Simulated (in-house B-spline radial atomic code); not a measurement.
Successive ionisation energies of hassium; each step leads to the configuration of the next row (after the last: [Ar] 3d3/2(4) 3d5/2(5)). Dirac energy differences include first-order Breit, QED and recoil terms. NIST's values go from ground level to ground level; the uncertainty of those that are theory runs from under 0.1 % in few-electron ions to several per cent in heavy many-electron ones. Computed with a B-spline radial code for spherical atoms: Dirac-Hartree-Fock, jj configuration that fills j = l - 1/2 first, finite nuclei.

For ions that NIST doesn't list, the configuration is carried over from the isoelectronic series.

A number in brackets counts the electrons of a j subshell.

```
  ion                    configuration  ionisation energy (eV)  tabulated value (eV)    tabulated kind  computed minus tabulated (eV)  highest orbital  largest mean radius (bohr)
Hs61+               [Kr] 4d10 4f5/2(1)                  3873.6                     -                 -                              -            4f5/2                     0.26072
Hs62+                        [Kr] 4d10                  4338.9                  4339  tabulated theory                              0            4d5/2                     0.25961
Hs63+           [Kr] 4d3/2(4) 4d5/2(5)                       ?                     ?  tabulated theory                              ?                ?                           ?
Hs64+           [Kr] 4d3/2(4) 4d5/2(4)                  4518.6                  4516  tabulated theory                              3            4d5/2                     0.25785
Hs65+           [Kr] 4d3/2(4) 4d5/2(3)                  4609.3                  4610  tabulated theory                             -1            4d5/2                     0.25698
Hs66+           [Kr] 4d3/2(4) 4d5/2(2)                  4700.7                  4700  tabulated theory                              1            4d5/2                     0.25611
Hs67+           [Kr] 4d3/2(4) 4d5/2(1)                  4792.6                  4790  tabulated theory                              3            4d5/2                     0.25525
Hs68+                    [Kr] 4d3/2(4)                  5022.3                  5020  tabulated theory                              2            4d3/2                     0.25439
Hs69+                    [Kr] 4d3/2(3)                       ?                     ?  tabulated theory                              ?                ?                           ?
Hs70+                    [Kr] 4d3/2(2)                  5214.4                  5220  tabulated theory                             -6            4d3/2                     0.25251
Hs71+                    [Kr] 4d3/2(1)                  5311.4                  5310  tabulated theory                              1            4d3/2                     0.25158
Hs72+                [Ar] 3d10 4s2 4p6                  5695.1                  5700  tabulated theory                             -5            4p3/2                     0.25066
Hs73+  [Ar] 3d10 4s2 4p1/2(2) 4p3/2(3)                  5788.0                  5780  tabulated theory                              8            4p3/2                     0.24969
Hs74+  [Ar] 3d10 4s2 4p1/2(2) 4p3/2(2)                  5881.3                  5880  tabulated theory                              1            4p3/2                     0.24884
Hs75+  [Ar] 3d10 4s2 4p1/2(2) 4p3/2(1)                  5975.1                  5980  tabulated theory                             -5            4p3/2                       0.248
Hs76+           [Ar] 3d10 4s2 4p1/2(2)                  6839.5                  6840  tabulated theory                              0            4p1/2                     0.22355
Hs77+           [Ar] 3d10 4s2 4p1/2(1)                       ?                     ?  tabulated theory                              ?                ?                           ?
Hs78+                    [Ar] 3d10 4s2                  7234.6                  7230  tabulated theory                              5            4s1/2                     0.22231
Hs79+                    [Ar] 3d10 4s1                  7343.6                  7340  tabulated theory                              4            4s1/2                     0.22156
Hs80+                        [Ar] 3d10                 11193.9                 11200  tabulated theory                             -6            3d5/2                     0.12408
```

Q: Fill in the row of Hs63+.

A: ionisation energy (eV): 4428.4; tabulated value (eV): 4425; computed minus tabulated (eV): 3; highest orbital: 4d5/2; largest mean radius (bohr): 0.25872.

Q: Fill in the row of Hs69+.

A: ionisation energy (eV): 5118.0; tabulated value (eV): 5110; computed minus tabulated (eV): 8; highest orbital: 4d3/2; largest mean radius (bohr): 0.25345.

Q: Fill in the row of Hs77+.

A: ionisation energy (eV): 6950.8; tabulated value (eV): 6950; computed minus tabulated (eV): 1; highest orbital: 4p1/2; largest mean radius (bohr): 0.22293.

Q: Where is the largest jump?

A: From Hs79+ to Hs80+, by a factor of 1.52 (7343.6 to 11194 eV); the highest orbital goes from 4s1/2 to 3d5/2.

Timing: 21 timed runs behind this took 0.24 to 0.89 s of wall time each (median 0.5 s), on one thread (processor not recorded).
